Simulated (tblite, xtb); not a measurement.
C5H15NSi, charge +1, doublet, geometry from GFN2-xTB (a state made from the parent by changing its charge; the spin is typed, not shown lowest). Base run: GFN1-xTB (xtb).

The xtb input:
```
$ xtb mol.xyz --gfn 1 --chrg 1 --uhf 1 --json

# file mol.xyz
22

C      1.66631744    -1.07735153     0.99444772
N      1.08480118    -0.23361964     0.01038873
C      1.98885817     0.26785928    -0.96356728
Si    -0.64323985     0.18076934     0.01632876
C     -1.41705726    -1.24276067    -1.02809155
C     -1.25298730     0.10038893     1.81315466
C     -0.85183688     1.85416241    -0.85350801
H      0.90054304    -1.56308807     1.59127681
H      2.31007568    -1.83105018     0.53277412
H      2.30686906    -0.49486115     1.66809879
H      2.59397220    -0.53911882    -1.38678821
H      1.45812848     0.78326833    -1.75770856
H      2.69375754     0.97243580    -0.50549762
H     -1.22567883    -2.20767513    -0.57103397
H     -2.48869804    -1.08638974    -1.07851229
H     -1.01627798    -1.24453578    -2.03602595
H     -0.59500774     0.64115128     2.48762884
H     -1.35343795    -0.91651183     2.18168537
H     -2.23520954     0.55914069     1.87949676
H     -1.85589513     2.22902150    -0.67685766
H     -0.72426613     1.79082981    -1.93056946
H     -0.15689027     2.59815918    -0.47390408
```

Programs used: tblite, xtb; a row that names a program was run with it.

The base run was repeated with changes; each row names its change, and settings that it needs were set with it.

| change | ΔE vs base (mEh) | G_solv (kcal/mol) | SCF cycles |
|---|---|---|---|
| base | 0.000 | - | 14 |
| alpb = water | -66.572 | -42.05 | 12 |
| acc = 30 | 0.001 | - | 10 |
| alpb = ether | -61.768 | -38.93 | 12 |
| program = tblite; method = gfn1; option = (--alpb, water) | -67.621 | - | - |
| acc = 1000 | 0.000 | - | 9 |
| etemp = 1000 | -0.196 | - | 13 |
| program = tblite; method = gfn1; option = --spin-polarized | -4.277 | - | - |

ALPB and GBSA are two models with their own fitted parameters for each solvent, which aren't always the measured dielectric constant.
